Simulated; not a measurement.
Problem. The actinium ion Ac82+, 7 electrons, occupied as [He] 2s2 2p3. Calculated with a radial shooting solver on a logarithmic mesh with Libxc functionals: non-relativistic Kohn-Sham, LB94 model potential, spin-polarised, spherical densities, point nucleus; open shells are filled with parallel spins first (spin-orbit coupling, left out, can overturn this in heavy ions); relativity is left out, which matters for an element this heavy. Some entries of the table are withheld. Estimate them.

| orbital | occ. | eigenvalue (eV) | <1/r> (bohr^-1) | <r^2> (bohr^2) |
|---|---|---|---|---|
| 1s down | 1 | -103366.3 | (1) | 0.0003834 |
| 1s up | 1 | -103343.8 | (2) | 0.0003838 |
| 2s up | 1 | (3) | 21.56 | 0.005606 |
| 2s down | 1 | (4) | 21.52 | 0.005626 |
| 2p up | 3 | -24271.20 | 21.55 | 0.004075 |
| 2p down | 0 | -24159.32 | 21.55 | 0.004083 |

Solution. 
(1) 1s down <1/r> (bohr^-1): 88.59
(2) 1s up <1/r> (bohr^-1): 88.57
(3) 2s up eigenvalue (eV): -24582.80
(4) 2s down eigenvalue (eV): -24467.36

Timing: the run behind this needed 0.06 s of wall time on one thread (processor not recorded).
